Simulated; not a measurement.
Harmonic frequencies (cm⁻¹) at PBE0-D4/def2-TZVP from the program: 58, 135, 165, 235, 251, 297, 543, 614, 695, 711, 902, 915, 935, 940, 1023, 1089, 1170, 1180, 1377, 2238, 2254, 2262, 3102, 3134.

Each molecule was computed in one conformer, which needn't be the lowest.

(1) Which molecule is it?
A. `[SiH3]C(Br)C=S`
B. `OC(F)([SiH3])[SeH]`
C. `C#[C][Al]([OH])[CH2]F`
D. `N[CH2][SbH][TeH]`

## Answers

(1) A.

Wall-clock times of runs on species here: PBE0-D4/def2-TZVP vibrational analysis (4 runs), 2.4 to 2.9 min each. They ran on 4 threads of various AMD EPYC and Arm Neoverse processors. Shared hosts; development build.
